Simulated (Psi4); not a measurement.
Psi4 was given this input:
```
memory 2 GB

molecule mol {
-1 2
C     2.713700    0.698600   -0.028000
O     1.441200    0.345400    0.442900
C     0.729000   -0.461000   -0.462000
C    -0.674200   -0.705200    0.074400
O    -1.477000    0.418400   -0.189000
C    -2.761100    0.311400    0.363700
H     3.333600   -0.190900   -0.204800
H     3.170800    1.313100    0.744300
H     2.650500    1.270100   -0.962500
H     1.245600   -1.427100   -0.591600
H     0.655500    0.032300   -1.442000
H    -1.103600   -1.596600   -0.413400
H    -0.615200   -0.891100    1.156600
H    -3.298600   -0.555900   -0.043400
H    -2.720200    0.214200    1.455800
H    -3.289900    1.224200    0.099100
}

set {
  basis 6-31g*
  reference uks
}

energy('b3lyp')
print_variables()
```

Problem. What does this run give for the <S^2>, number of basis functions?

Solution. 
The <S^2> comes out as 0.751. The number of basis functions comes out as 110.

A gas-phase anion may not be bound at this level; its values then depend on the basis.

These values belong to the state on which the SCF converged, which isn't shown to be the lowest.
